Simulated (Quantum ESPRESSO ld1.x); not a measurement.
Fr, configuration [Rn] 7s0.5 7p0.5 (fractional occupations, a model configuration). All-electron calculation, Dirac Kohn-Sham, exchange-only PBE, spin-unpolarised, spherical densities, point nucleus; open shells fill j = l - 1/2 first. Program: ld1.x of Quantum ESPRESSO 7.5.

X-ray form factor f0, the Fourier transform of the density (f0(0) = 87):

sin(theta)/lambda (1/angstrom)  f0 (electrons)
0.05                                    85.178
0.1                                     81.651
0.15                                    77.432
0.2                                     73.038
0.25                                    68.848
0.3                                     64.999
0.4                                     58.238
0.5                                     52.396
0.6                                     47.294
0.8                                     39.086
1                                       32.887
1.25                                    26.822
1.5                                     22.138
2                                       16.398

Run time: the calculation behind this took 1.8 s of wall time on one thread (processor not recorded).
